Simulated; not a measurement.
Rf IV, configuration [Rn] 5f14 7s1.

All-electron calculation, Dirac Kohn-Sham, LDA (Slater exchange, Perdew-Wang correlation), spin-unpolarised, spherical densities, finite nucleus; Fermi nuclear charge, rms radius 5.95 fm (estimated from 0.836 A^(1/3) + 0.57 fm). Program: a radial shooting solver on a logarithmic mesh with Libxc functionals.

Energy parts (hartree):
total: -38692.7736
kinetic: 51306.0826
electron-nucleus: -103456.2215
Hartree: 14043.4817
exchange-correlation: -586.1165

Orbitals (lengths in bohr, moments of r in powers of bohr; <r^-3> diverges for s and p1/2):
orbital  occ.  eigenvalue (hartree)  <r^-3>  small-component weight
1s1/2       2             -5771.056       -                1.71e-01
2s1/2       2             -1133.110       -                4.13e-02
2p1/2       2             -1100.025       -                4.17e-02
2p3/2       4             -836.0189   55680                3.32e-02
3s1/2       2             -297.5591       -                1.44e-02
3p1/2       2             -281.8023       -                1.44e-02
3p3/2       4             -219.0676   14590                1.19e-02
3d3/2       4             -194.2196    2630                1.18e-02
3d5/2       6             -182.5556    1863                1.12e-02
4s1/2       2             -81.78659       -                5.48e-03
4p1/2       2             -74.30445       -                5.40e-03
4p3/2       4             -56.96855    4115                4.41e-03
4d3/2       4             -45.17800   715.4                4.19e-03
4d5/2       6             -42.17761   490.3                3.98e-03
4f5/2       6             -26.62897   129.6                3.63e-03
4f7/2       8             -25.77616   119.0                3.54e-03
5s1/2       2             -20.17512       -                1.97e-03
5p1/2       2             -16.98566       -                1.87e-03
5p3/2       4             -12.31096    1101                1.48e-03
5d3/2       4              -7.64750   166.6                1.25e-03
5d5/2       6              -6.96531   111.5                1.16e-03
6s1/2       2              -3.87171       -                4.94e-04
6p1/2       2              -2.87188       -                4.08e-04
6p3/2       4              -2.09884   169.2                2.80e-04
5f5/2       6              -1.74274   17.67                6.96e-04
5f7/2       8              -1.63201   15.72                6.62e-04
7s1/2       1              -1.04173       -                9.26e-05

The highest occupied level is 7s1/2 at -28.347 eV. The electron density at the nucleus is 1.711e+07 e/bohr^3.

Time and hardware: the run behind this took 0.19 s of wall time on one thread (processor not recorded).
